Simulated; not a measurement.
Charge is removed step by step from the 6s1/2 level of U+, starting from [Rn] 5f3 7s2. All-electron calculation, Dirac Kohn-Sham, PBEsol, spin-unpolarised, spherical densities, point nucleus; open shells are shared between the two j in proportion to 2j + 1. Program: a radial shooting solver on a logarithmic mesh with Libxc functionals.

| removed (e) | E - E(0) (eV) | eigenvalue (eV) | E minus straight line (eV) |
|---|---|---|---|
| 0 | 0.000 | -55.083 | 0.000 |
| 0.1 | 5.565 | -56.216 | -0.527 |
| 0.2 | 11.244 | -57.362 | -0.940 |
| 0.3 | 17.038 | -58.520 | -1.238 |
| 0.4 | 22.948 | -59.691 | -1.420 |
| 0.5 | 28.976 | -60.874 | -1.484 |
| 0.6 | 35.123 | -62.067 | -1.428 |
| 0.7 | 41.390 | -63.271 | -1.254 |
| 0.8 | 47.778 | -64.484 | -0.958 |
| 0.9 | 54.287 | -65.707 | -0.540 |
| 1 | 60.919 | -66.940 | 0.000 |

Removing the whole electron costs 60.919 eV by Delta-SCF, against 55.083 eV from minus the eigenvalue at the starting occupation. Slater's transition state (half an electron removed) gives 60.874 eV. Integrating minus the eigenvalue over the occupation (Janak's theorem) gives 60.919 eV. The mean slope of the eigenvalue, de/dn, is 11.9 eV per electron.

Timing: 11 timed runs behind this needed 0.14 s of wall time each, on one thread (processor not recorded).
